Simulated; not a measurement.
Isomers of C₃H₆OSi, relaxed with PBE0-D4/def2-TZVP; electronic energies, one conformer each and not always the lowest. Functionals use def2-TZVPP; CBS adds triple-zeta CCSD(T) − MP2 to the MP2 limit of def2-TZVPP and def2-QZVPP.

Q: Order them by energy at frozen-core CCSD(T)/CBS, lowest first. (Best estimate.)
A. `O=C1CC[SiH2]1`
B. `[SiH3]OC1=CC1`
C. `OC#CC[SiH3]`
D. `C=C1OC[SiH2]1`
E. `C1=C[SiH2]OC1`
F. `C=C1OC1[SiH3]`

A: E (0.0 kcal/mol), A (34.0 kcal/mol), D (51.7 kcal/mol), B (57.4 kcal/mol), C (65.0 kcal/mol), F (66.9 kcal/mol).

Q: How do HF/CBS(def2), B3LYP-D4, PBE0-D4, ωB97M-V place them (kcal/mol, against `C1=C[SiH2]OC1`)? (Estimate.)

A: the program gave:
```csv
isomer,HF/CBS(def2),B3LYP-D4,PBE0-D4,ωB97M-V
`[SiH3]OC1=CC1`,57.8,54.9,55.5,56.3
`C=C1OC1[SiH3]`,70.8,63.0,63.2,65.0
`C=C1OC[SiH2]1`,56.9,48.9,48.9,50.2
`OC#CC[SiH3]`,65.0,62.3,64.3,64.5
`O=C1CC[SiH2]1`,38.6,31.8,30.0,32.1
```

B3LYP here is the variant with VWN-RPA as its local correlation; programs differ in this.

Wall-clock times of runs on species here: PBE0-D4/def2-TZVP vibrational analysis (5 runs), 73 s to 2.3 min each. They ran on 4 threads of various AMD EPYC, Arm Neoverse and Intel Xeon processors (where recorded). Some shared hosts; development build.
